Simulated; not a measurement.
The numbers below are computed, except where a source is named.
Kinetic energies: the exact non-interacting value of the Kohn-Sham orbitals and orbital-free approximations, in hartree. Species: Sr [Kr] 5s2; Hg [Hg]; La3+ [Xe]; Be3+ 1s1. Code: a radial shooting solver on a logarithmic mesh with Libxc functionals. Model: non-relativistic Kohn-Sham, PBE, spin-polarised, spherical densities, point nucleus. Every spin shell is full or empty, so the densities are truly spherical. Functionals are evaluated on that one density, not self-consistently.

functional           Sr       Hg     La3+     Be3+
exact           3131.29  18408.3  8219.31  7.97452
Thomas-Fermi     2950.9    17558   7797.1   7.3036
von Weizsacker   1425.5   6517.1   3274.4   7.9745
TF + vW          4376.4    24075    11071   15.278
TF + vW/5        3236.0    18861   8451.9   8.8985
LC94             3133.1    18411   8221.4   8.1501
APBEK            3135.4    18416   8225.2   8.1380
Perdew 92        3109.6    18283   8161.6   8.1914
Pearson          3099.3    18254   8143.6   7.7851
LKT              3799.4    21336   9716.9   12.959
PG1              3658.6    20691   9392.6   12.374
DePristo-Kress   3129.3    18371   8206.8   8.1998
Ernzerhof        3119.6    18320   8182.1   8.4996

Time and hardware: 4 timed runs behind this took 0.05 to 0.27 s of wall time each, on one thread (processor not recorded).
